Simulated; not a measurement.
Nudged elastic band run: BH17C36F3

The input (input.yaml):

```yaml
crystal:
  lattice:
    - [7.573114, 0.0, 0.0]
    - [3.786557, 6.558509, 0.0]
    - [0.0, 0.0, 16.776426]
  atoms:
    - { symbol: H, position: [0.1111111, 0.1111111, 0.0596075] }
    - { symbol: H, position: [0.4444444, 0.1111111, 0.0596075] }
    - { symbol: H, position: [0.7777778, 0.1111111, 0.0596075] }
    - { symbol: H, position: [0.1111111, 0.4444444, 0.0596075] }
    - { symbol: H, position: [0.4444444, 0.4444444, 0.0596075] }
    - { symbol: H, position: [0.7777778, 0.4444444, 0.0596075] }
    - { symbol: H, position: [0.1111111, 0.7777778, 0.0596075] }
    - { symbol: H, position: [0.4444444, 0.7777778, 0.0596075] }
    - { symbol: H, position: [0.7777778, 0.7777778, 0.0596075] }
    - { symbol: C, position: [0.1111111, 0.1111111, 0.1251757] }
    - { symbol: C, position: [0.4444444, 0.1111111, 0.1251757] }
    - { symbol: C, position: [0.7777778, 0.1111111, 0.1251757] }
    - { symbol: C, position: [0.1111111, 0.4444444, 0.1251757] }
    - { symbol: C, position: [0.4444444, 0.4444444, 0.1251757] }
    - { symbol: C, position: [0.7777778, 0.4444444, 0.1251757] }
    - { symbol: C, position: [0.1111111, 0.7777778, 0.1251757] }
    - { symbol: C, position: [0.4444444, 0.7777778, 0.1251757] }
    - { symbol: C, position: [0.7777778, 0.7777778, 0.1251757] }
    - { symbol: C, position: [-0.1111111, 0.2222222, 0.1558905] }
    - { symbol: C, position: [0.2222222, 0.2222222, 0.1558905] }
    - { symbol: C, position: [0.5555556, 0.2222222, 0.1558905] }
    - { symbol: C, position: [-0.1111111, 0.5555556, 0.1558905] }
    - { symbol: C, position: [0.2222222, 0.5555556, 0.1558905] }
    - { symbol: C, position: [0.5555556, 0.5555556, 0.1558905] }
    - { symbol: C, position: [-0.1111111, 0.8888889, 0.1558905] }
    - { symbol: C, position: [0.2222222, 0.8888889, 0.1558905] }
    - { symbol: C, position: [0.5555556, 0.8888889, 0.1558905] }
    - { symbol: C, position: [-0.11044221, 0.22134788, 0.24837041] }
    - { symbol: C, position: [0.22226074, 0.22220554, 0.24734275] }
    - { symbol: C, position: [0.55538464, 0.22205642, 0.24730508] }
    - { symbol: C, position: [-0.11103066, 0.5555288, 0.24731747] }
    - { symbol: C, position: [0.22221788, 0.55552933, 0.24734633] }
    - { symbol: C, position: [0.55536677, 0.55583078, 0.24729116] }
    - { symbol: C, position: [-0.11074309, 0.88922552, 0.24840779] }
    - { symbol: C, position: [0.22146731, 0.8892778, 0.24843123] }
    - { symbol: C, position: [0.55548823, 0.88894663, 0.24731985] }
    - { symbol: C, position: [-1.77e-06, -7.885e-05, 0.26984866], spin: 0.29 }
    - { symbol: C, position: [0.33335964, 0.00047667, 0.27619595] }
    - { symbol: C, position: [0.66622628, 0.00031756, 0.27621541] }
    - { symbol: C, position: [0.00052758, 0.33345576, 0.27621258] }
    - { symbol: C, position: [0.33326534, 0.33338004, 0.27578664] }
    - { symbol: C, position: [0.66619636, 0.33334784, 0.27537476] }
    - { symbol: C, position: [0.00047096, 0.6661486, 0.27615719] }
    - { symbol: C, position: [0.33324299, 0.666192, 0.27623188] }
    - { symbol: C, position: [0.66674054, 0.66667845, 0.27583546] }
    - { symbol: H, position: [0.33395783, 0.00103044, 0.342434] }
    - { symbol: H, position: [0.66491523, 0.00075414, 0.34246827] }
    - { symbol: H, position: [0.00130693, 0.33377885, 0.34247053] }
    - { symbol: H, position: [0.33328246, 0.3330775, 0.34214415] }
    - { symbol: H, position: [0.66486994, 0.33411483, 0.34185944] }
    - { symbol: H, position: [0.00093141, 0.66513066, 0.34240067] }
    - { symbol: H, position: [0.3338639, 0.66526389, 0.34248555] }
    - { symbol: H, position: [0.66649289, 0.66699334, 0.34218806] }
    - { symbol: B, position: [0.67276068, 0.32736207, 0.47035793] }
    - { symbol: F, position: [0.86850858, 0.26323623, 0.47271988] }
    - { symbol: F, position: [0.54106146, 0.52357453, 0.47206988] }
    - { symbol: F, position: [0.60757699, 0.19627455, 0.47211382] }
magnetization:
  spin_polarized: true
basis:
  ecutwfc: 420.0
kpoints:
  mp_grid: { grid: [2, 2, 1] }
hamiltonian:
  xc: lda
  pseudopotentials: { kind: paw, paw: { folder: soft_1 } }
scf:
  occupations: { method: fermi_dirac, width: 0.02 }
  lower_state_search: "off"
neb:
  images: 7
  f_tol: 0.03
  initial_path: idpp
  max_iterations: 65
  constraints:
    - { sites: [0, 1, 2, 3, 4, 5, 6, 7, 8, 9, 10, 11, 12, 13, 14, 15, 16, 17, 18, 19, 20, 21, 22, 23, 24, 25, 26] }
  final_atoms:
    - { symbol: H, position: [0.1111111, 0.11111111, 0.05960745] }
    - { symbol: H, position: [0.44444442, 0.11111111, 0.05960745] }
    - { symbol: H, position: [0.77777774, 0.11111111, 0.05960745] }
    - { symbol: H, position: [0.1111111, 0.44444443, 0.05960745] }
    - { symbol: H, position: [0.44444442, 0.44444443, 0.05960745] }
    - { symbol: H, position: [0.77777774, 0.44444443, 0.05960745] }
    - { symbol: H, position: [0.1111111, 0.77777775, 0.05960745] }
    - { symbol: H, position: [0.44444442, 0.77777775, 0.05960745] }
    - { symbol: H, position: [0.77777773, 0.77777775, 0.05960745] }
    - { symbol: C, position: [0.1111111, 0.11111111, 0.12517565] }
    - { symbol: C, position: [0.44444442, 0.11111111, 0.12517565] }
    - { symbol: C, position: [0.77777774, 0.11111111, 0.12517565] }
    - { symbol: C, position: [0.1111111, 0.44444443, 0.12517565] }
    - { symbol: C, position: [0.44444442, 0.44444443, 0.12517565] }
    - { symbol: C, position: [0.77777774, 0.44444443, 0.12517565] }
    - { symbol: C, position: [0.1111111, 0.77777775, 0.12517565] }
    - { symbol: C, position: [0.44444442, 0.77777775, 0.12517565] }
    - { symbol: C, position: [0.77777773, 0.77777775, 0.12517565] }
    - { symbol: C, position: [-0.11111111, 0.22222221, 0.15589048] }
    - { symbol: C, position: [0.22222221, 0.22222221, 0.15589048] }
    - { symbol: C, position: [0.55555553, 0.22222221, 0.15589048] }
    - { symbol: C, position: [-0.11111111, 0.55555554, 0.15589048] }
    - { symbol: C, position: [0.22222221, 0.55555554, 0.15589048] }
    - { symbol: C, position: [0.55555552, 0.55555554, 0.15589048] }
    - { symbol: C, position: [-0.11111111, 0.88888886, 0.15589048] }
    - { symbol: C, position: [0.2222222, 0.88888886, 0.15589048] }
    - { symbol: C, position: [0.55555552, 0.88888886, 0.15589048] }
    - { symbol: C, position: [-0.11042517, 0.22133172, 0.24836878] }
    - { symbol: C, position: [0.22226927, 0.22220267, 0.24734933] }
    - { symbol: C, position: [0.55538583, 0.22207026, 0.24732204] }
    - { symbol: C, position: [-0.11104516, 0.5555414, 0.24731373] }
    - { symbol: C, position: [0.22221599, 0.55553255, 0.24734003] }
    - { symbol: C, position: [0.55537418, 0.5558407, 0.24730135] }
    - { symbol: C, position: [-0.11074427, 0.88921763, 0.24840317] }
    - { symbol: C, position: [0.22148781, 0.88927259, 0.24841992] }
    - { symbol: C, position: [0.55549114, 0.8889508, 0.24731418] }
    - { symbol: C, position: [2.253e-05, -0.00010963, 0.26983932] }
    - { symbol: C, position: [0.33337293, 0.00047712, 0.27620128] }
    - { symbol: C, position: [0.66622081, 0.00033855, 0.27620515] }
    - { symbol: C, position: [0.00053045, 0.33345205, 0.27619994] }
    - { symbol: C, position: [0.33324296, 0.33340965, 0.27580694] }
    - { symbol: C, position: [0.66621891, 0.33334868, 0.27538396] }
    - { symbol: C, position: [0.00048271, 0.66613375, 0.27615657] }
    - { symbol: C, position: [0.33323562, 0.66618744, 0.27621769] }
    - { symbol: C, position: [0.66674512, 0.66670475, 0.27584866] }
    - { symbol: H, position: [0.33398702, 0.00093539, 0.34243625] }
    - { symbol: H, position: [0.66490199, 0.00083082, 0.3424617] }
    - { symbol: H, position: [0.00124996, 0.33376128, 0.342463] }
    - { symbol: H, position: [0.33328829, 0.33312477, 0.34216233] }
    - { symbol: H, position: [0.66499723, 0.33388167, 0.34188064] }
    - { symbol: H, position: [0.00098263, 0.66506511, 0.34240025] }
    - { symbol: H, position: [0.33378711, 0.66536332, 0.34246533] }
    - { symbol: H, position: [0.6664302, 0.66705049, 0.3421982] }
    - { symbol: B, position: [0.67066205, 0.33593095, 0.47044885] }
    - { symbol: F, position: [0.55049145, 0.53458612, 0.47063886] }
    - { symbol: F, position: [0.86867648, 0.2579765, 0.47337159] }
    - { symbol: F, position: [0.59149933, 0.21659842, 0.47313142] }
  order_check: true
```

Command:

```bash
$ dft run input.yaml --threads 4 --pin off --max-ram 10240MiB --backend cpu --events-out ev --progress --plain --runs-dir out
```

Output, in part (warnings, iteration lines):

```
NEB end point (image 0): max|allowed force component| = 1.179e-2 eV/Å (the criterion of neb.relax_end_points is 1.000e-2)
NEB end point (image 8): max|allowed force component| = 2.416e-3 eV/Å (the criterion of neb.relax_end_points is 1.000e-2)
NEB iter   1: max|band force component| = 1.293e1 eV/Å  barrier→ = 5.1126 eV  barrier← = 5.1129 eV  Δτ_max = 0.2000 Å  (121 SCF iters)
NEB iter   2: max|band force component| = 4.277e0 eV/Å  barrier→ = 1.9511 eV  barrier← = 1.9513 eV  Δτ_max = 0.2000 Å  (56 SCF iters)
NEB iter   3: max|band force component| = 3.024e0 eV/Å  barrier→ = 0.8762 eV  barrier← = 0.8765 eV  Δτ_max = 0.2000 Å  (57 SCF iters)
NEB iter   4: max|band force component| = 2.145e0 eV/Å  barrier→ = 0.3544 eV  barrier← = 0.3546 eV  Δτ_max = 0.1986 Å  (54 SCF iters)
NEB iter   5: max|band force component| = 1.559e0 eV/Å  barrier→ = 0.2369 eV  barrier← = 0.2371 eV  Δτ_max = 0.1291 Å  (54 SCF iters)
NEB iter   6: max|band force component| = 1.282e0 eV/Å  barrier→ = 0.0937 eV  barrier← = 0.0939 eV  Δτ_max = 0.0922 Å  (48 SCF iters)
NEB iter   7: max|band force component| = 8.509e-1 eV/Å  barrier→ = 0.0755 eV  barrier← = 0.0758 eV  Δτ_max = 0.0786 Å  (48 SCF iters)
NEB iter   8: max|band force component| = 2.034e-1 eV/Å  barrier→ = 0.0699 eV  barrier← = 0.0701 eV  CI = image 3  Δτ_max = 0.0492 Å  (44 SCF iters)
[... lines left out ...]
```

The run converged. The band force fell under the threshold earlier too, but the program's further tests of the path sent the band on. By the program's own check the climbing image is of a kind that is not told: the force calls were inconclusive, a negative curvature could not be distinguished from the path's own, the only one lies far off the path, or fixed occupations may fill a level only in part (lowest curvatures found: -0.01 and 0.11 eV/Å²). Limits of this set-up: thin slab, slab without dipole correction, no dispersion correction for a molecule that may bind weakly, PAW files made for another functional, a typed lattice constant that wasn't relaxed here.

Final band:

```
image  path coordinate (Å)  energy (eV)
    0                 0.00        0.000
    1                 1.27        0.017
    2                 2.54        0.055
    3                 3.81        0.063
    4                 4.75        0.060
    5                 5.70        0.049
    6                 6.65        0.033
    7                 7.59        0.008
    8                 8.54        0.000
```

Time of the run: 26 min on 4 threads of AMD EPYC 9R45 96-Core Processor (Zen 5) (shared host), peak memory 7.6 GiB.
